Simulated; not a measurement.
A structure relaxed at r2SCAN-D4/def2-SVP, charge 1, singlet:

```xyz
12

C    -0.397    1.109    0.277
C    -1.589    1.216   -0.462
C    -0.995   -0.726   -0.607
C     2.453   -1.276    0.830
C     0.196   -0.194    0.033
C    -1.802    0.072   -1.325
C     1.329   -0.757    0.451
H     3.297   -1.380    0.133
H    -2.542   -0.091   -2.108
H    -0.155    1.721    1.152
H     2.592   -1.630    1.862
H    -2.387    1.935   -0.237
```

Problem. Give its formula.

Solution. the cluster C7H5⁺.

Problem. Summarise the bond lengths by kind (pairs closer than 1.2 times the sum of covalent radii, bridged metal pairs left out).

Solution. 7 × C–C 1.29 to 1.45 Å; 5 × C–H 1.09 to 1.10 Å.

The restricted singlet is unstable towards broken spin symmetry in Hartree–Fock (as tested in another run); at r2SCAN-D4/def2-SVP this wasn't settled. Another isomer (singlet) lies 2.59 eV lower at PBE0-D4/def2-TZVP; other spin states weren't run for this one.

The r2SCAN-D4/def2-SVP relaxation behind this (12 atoms in its input) needed 16 s on 4 threads of Arm Neoverse V2. Command: `dft run in.yaml --threads 4 --pin off --events-out ev --progress --plain --max-ram 4787MiB`. The host was shared, so the time is rough. The program was a development build.
